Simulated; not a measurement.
A set of 12 reactions (group exchange), with CCSD(T)/CBS values in kJ/mol:

```
                                                                           reaction      ΔE
               `[OH][SnH]([OH])[OH]` + `C=CCCCl` → `[OH][SnH]([OH])[Cl]` + `C=CCCO`   -37.2
                                      `C[S][AlH][F]` + BH₃ → `[BH2][AlH][S]C` + H–F   209.1
                    `[CH3][GaH][SiH2]S` + `B1CS1` → `[CH3][GaH][B]1CS1` + `[SiH3]S`     1.4
                                    `FC[S][AlH2]` + `CBC` → `C[B](C)[AlH2]` + `FCS`   164.3
                `N[SiH](Br)CO` + `O=Cc1ccc[nH]1` → `N[SiH](C=O)CO` + `Brc1ccc[nH]1`   225.4
                                                    `BB[SiH3]` + CH₄ → `BBC` + SiH₄     0.0
`[SiH3][Sb]([SiH3])[Cl]` + `C[CH2][SbH2]` → `C[CH2][SbH][SiH3]` + `[SiH3][SbH][Cl]`     8.0
                       `C[BH][AlH][AlH2]` + `C[SiH3]` → `C[SiH2][AlH][AlH2]` + `BC`   -29.3
                          `F[SiH2]OC[SeH]` + `[SnH4]` → `[SeH][SnH3]` + `CO[SiH2]F`  -121.7
                           `C[CH2][GeH3]` + `C[O][AlH2]` → `C[O][AlH][GeH3]` + `CC`   -50.1
               `N[CH2][Al]([OH])[OH]` + `CC(C)F` → `C[CH](C)[Al]([OH])[OH]` + `NCF`   -16.5
            `S[SiH](Cl)[O][GaH2]` + `[F][GeH3]` → `[F][GeH2][GaH2]` + `O[SiH](S)Cl`    62.7
```

Program: an electronic-structure code. Geometries: PBE0-D4/def2-TZVP. ΔE: electronic, gas phase. CCSD(T)/CBS is the MP2 limit (def2-TZVPP, def2-QZVPP) plus CCSD(T) − MP2 in def2-TZVPP, frozen cores. This one scheme is used for every species. Functionals use def2-TZVPP. B3LYP here is the variant with VWN-RPA as its local correlation; programs differ in this. def2 core potentials past Kr. For Br, Ga, Ge, Sb, Se, Sn outer-core shells are correlated without core-valence functions, which leaves a few kJ/mol of doubt a bond. Scalar relativity is left out up to krypton. One conformer a species, not always the lowest. Close contacts that the SMILES don't draw, and that count in the energies: S···Ga 2.84 Å in `[CH3][GaH][SiH2]S`; Al···F 2.00 Å in `FC[S][AlH2]`.

Q: Give the mean, mean absolute and largest difference (level minus CCSD(T)/CBS, kJ/mol) for: PBE-D4, r2SCAN-D4, PBE0-D4, B3LYP-D4, ωB97X-V, ωB97M-V, PBE, r2SCAN, MP2/def2-TZVPP, SCS-MP2/def2-TZVPP, CCSD(T)/def2-TZVPP, HF/def2-QZVPP, SCS-MP2/def2-QZVPP, CCSD/CBS(def2). (Estimate.)

A: Computed: 
```
             level  mean  mean absolute  largest
            PBE-D4  -2.2           10.0    -19.0
         r2SCAN-D4   2.1            5.7     19.4
           PBE0-D4  -2.5            8.0    -13.1
          B3LYP-D4   0.1            4.2     -9.0
           ωB97X-V  -0.2            2.2      8.1
           ωB97M-V   0.9            3.1      7.9
               PBE  -3.1            9.5    -20.4
            r2SCAN   2.0            5.7     19.2
    MP2/def2-TZVPP   2.9            5.2     10.4
SCS-MP2/def2-TZVPP   2.0            5.6     12.8
CCSD(T)/def2-TZVPP   0.3            2.6     11.5
     HF/def2-QZVPP  -1.1            9.6     22.5
SCS-MP2/def2-QZVPP   2.0            4.9     12.6
    CCSD/CBS(def2)  -0.9            1.6     -3.6
```

The largest T1 diagnostic in the set is 0.016, for `B1CS1` (customary mark 0.02).

CCSD(T)/CBS is a level of theory with its own doubt, and the functionals carry their triple-zeta basis error, so these figures describe this set and don't rank the functionals.

Wall times of runs on species here (2 to 15 atoms): PBE-D4/def2-TZVPP single point (48 runs), 0.2 to 16 s each on 2 to 4 threads, plus one NVIDIA H100 GPU for 3 of the runs; B3LYP-D4/def2-TZVPP single point (48 runs), 0.25 to 15 s each on 2 to 4 threads, plus one NVIDIA H100 GPU for 3 of the runs; B97M-V/def2-TZVPP single point (41 runs), 0.45 to 16 s each on 2 to 4 threads, plus one NVIDIA H100 GPU for one of the runs; wB97M-V/def2-TZVPP single point (48 runs), 0.55 to 23 s each on 2 to 4 threads, plus one NVIDIA H100 GPU for 3 of the runs; MP2/def2-QZVPP single point (36 runs), 4.2 to 35 s each on 2 to 4 threads, plus one NVIDIA H100 GPU for 4 of the runs; PBE0-D4/def2-TZVP vibrational analysis (41 runs), 1.2 s to 5.3 min each on 2 to 4 threads, plus one NVIDIA H100 GPU for one of the runs. They ran on various AMD EPYC, Arm Neoverse and Intel Xeon processors (where recorded). Some hosts and some GPUs were shared, so the times are rough. The program was a development build.
